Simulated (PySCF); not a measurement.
Isomers of C4H12BP, mass 102.077 u with the commonest isotopes. Level of theory: PBE0-D3(BJ)/def2-SVP geometry optimisation, gas phase in PySCF. One conformer each, none proved a minimum here; rigid rotors.

Question: Order these by out-of-plane moment Σ m c² = (Ia + Ib − Ic)/2, largest first.
A. `[CH3:1][CH2:2][CH2:3][B:4]([CH3:5])[PH2:6]` with C1–C2–C3–B4 -176°, C2–C3–B4–C5 20°, C3–B4–P6–H -138° and -38°
B. `[CH3:1][C:2]([CH3:3])([CH3:4])[BH:5][PH2:6]` with C2–B5–P6–H -48° and -151°
C. `[PH3+:1][BH2-:2][CH:3]1[CH2:4][CH2:5][CH2:6]1` with P1–B2–C3–C4 -70°
D. `[CH3:1][B:2]([PH2:3])[CH:4]([CH3:5])[CH3:6]` with C1–B2–P3–H 46° and 147°, C1–B2–C4–C5 147°
E. `[CH3:1][B:2]([CH3:3])[P:4]([CH3:5])[CH3:6]` with C1–B2–P4–C5 150°

Answer: B (55.93 u·Å²), D (41.94 u·Å²), C (17.72 u·Å²), E (17.24 u·Å²), A (9.12 u·Å²).

Question: Order these by rotational constant A, largest first.
A. `[PH3+:1][BH2-:2][CH:3]1[CH2:4][CH2:5][CH2:6]1` with P1–B2–C3–C4 -70°
B. `[CH3:1][C:2]([CH3:3])([CH3:4])[BH:5][PH2:6]` with C2–B5–P6–H -48° and -151°
C. `[CH3:1][B:2]([PH2:3])[CH:4]([CH3:5])[CH3:6]` with C1–B2–P3–H 46° and 147°, C1–B2–C4–C5 147°
D. `[CH3:1][CH2:2][CH2:3][B:4]([CH3:5])[PH2:6]` with C1–C2–C3–B4 -176°, C2–C3–B4–C5 20°, C3–B4–P6–H -138° and -38°
E. `[CH3:1][B:2]([CH3:3])[P:4]([CH3:5])[CH3:6]` with C1–B2–P4–C5 150°

Answer: A (6773 MHz), D (5009 MHz), B (4299 MHz), E (3353 MHz), C (3030 MHz).

Question: Order these by radius of gyration √(Σ m r²/M), largest first.
A. `[CH3:1][CH2:2][CH2:3][B:4]([CH3:5])[PH2:6]` with C1–C2–C3–B4 -176°, C2–C3–B4–C5 20°, C3–B4–P6–H -138° and -38°
B. `[CH3:1][B:2]([PH2:3])[CH:4]([CH3:5])[CH3:6]` with C1–B2–P3–H 46° and 147°, C1–B2–C4–C5 147°
C. `[CH3:1][C:2]([CH3:3])([CH3:4])[BH:5][PH2:6]` with C2–B5–P6–H -48° and -151°
D. `[CH3:1][B:2]([CH3:3])[P:4]([CH3:5])[CH3:6]` with C1–B2–P4–C5 150°
E. `[PH3+:1][BH2-:2][CH:3]1[CH2:4][CH2:5][CH2:6]1` with P1–B2–C3–C4 -70°

Answer: A (2.250 Å), E (2.054 Å), C (1.953 Å), B (1.931 Å), D (1.906 Å).

| SMILES | point group | Ia (u·Å²) | Ib (u·Å²) | Ic (u·Å²) | κ | μa (D) | μb (D) | μc (D) |
| --- | --- | --- | --- | --- | --- | --- | --- | --- |
| CB(P)C(C)C | C1 | 166.81 | 255.80 | 338.73 | -0.37 | 0.76 | 0.83 | 0.41 |
| CB(C)P(C)C | near Cs | 150.70 | 237.45 | 353.68 | -0.27 | 0.22 | 0.04 | 1.29 |
| CCCB(C)P | C1 | 100.89 | 424.89 | 507.54 | -0.90 | 0.85 | 0.48 | 0.89 |
| CC(C)(C)BP | C1 | 117.57 | 327.84 | 333.55 | -0.98 | 0.48 | 0.34 | 0.61 |
| [PH3+][BH2-]C1CCC1 | C1 | 74.62 | 373.88 | 413.06 | -0.95 | 3.37 | 2.04 | 0.87 |

Time and hardware: 5 timed runs behind this (PBE0-D3(BJ)/def2-SVP geometry optimisation; inputs of 18 atoms) took 66 s to 2.8 min of wall time each (median 1.7 min), on one thread of various Arm Neoverse processors. The hosts were shared with other jobs, which can slow a run.
